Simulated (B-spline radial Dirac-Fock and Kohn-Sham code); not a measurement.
# Form factor and incoherent scattering function of Er⁶²⁺

System: Er⁶²⁺ in the configuration [He] 2s2 2p2.

Input file task.json (cfg lists n, l and occupation; rrms is the nuclear radius in fm):

```json
{"items": [{
  "Z": 68,
  "q": 62,
  "cfg": [[1, 0, 2], [2, 0, 2], [2, 1, 2]],
  "A": 166,
  "rrms": 5.2516,
  "do": ["scatter"],
  "s": [0.0, 0.03, 0.04, 0.06, 0.07, 0.09, 0.12, 0.15, 0.19, 0.25, 0.32, 0.41, 0.52, 0.66, 0.85, 1.09, 1.39, 1.78, 2.27, 2.91, 3.72, 4.76, 6.09],
  "pz": [0, 0.1, 0.2, 0.3, 0.4, 0.5, 0.6, 0.8, 1.0, 1.2, 1.4, 1.6, 1.8, 2.0, 2.5, 3.0, 4.0, 5.0, 7.0, 10.0, 15.0, 20.0, 30.0, 40.0, 60.0, 100.0],
  "hv_scatter": [1000, 5000, 8047.8, 17479.3, 20000, 30000, 200000, 1000000]
}]}
```

Run with: `python xray_run.py task.json out`

Calculated with an atomic code on a B-spline grid, using Dirac-Fock orbitals of the configuration average with a finite nucleus. f₀ is the Fourier transform of the spherical electron density, S the Waller-Hartree incoherent function, and s = sin θ/λ. The electron scattering factor follows from the Mott-Bethe formula f_e = 0.023934 Å⁻¹·(Z − f₀)/s².

```
s (Å⁻¹)     f₀      S   f_e (Å)
      0  6.000  0.000         –
   0.03  6.000  0.000  1648.792
   0.04  6.000  0.001   927.448
   0.06  5.999  0.001   412.202
   0.07  5.999  0.002   302.844
   0.09  5.998  0.003   183.204
   0.12  5.997  0.005   103.054
   0.15  5.995  0.007    65.957
   0.19  5.992  0.012    41.111
   0.25  5.986  0.021    23.748
   0.32  5.977  0.034    14.497
   0.41  5.963  0.055     8.833
   0.52  5.940  0.088     5.493
   0.66  5.904  0.141     3.412
   0.85  5.842  0.231     2.059
   1.09  5.744  0.373     1.254
   1.39  5.592  0.588     0.773
   1.78  5.353  0.916     0.473
   2.27  5.002  1.376     0.293
   2.91  4.493  1.998     0.179
   3.72  3.835  2.720     0.111
   4.76  3.073  3.445     0.069
   6.09  2.338  4.045     0.042
```

f₀ starts at the number of electrons, 6, and has fallen to half at s ≈ 4.89 Å⁻¹. The sum of ⟨r²⟩ over the electrons is 0.03023 bohr². For an ion f_e diverges as s goes to zero, because of the net charge.
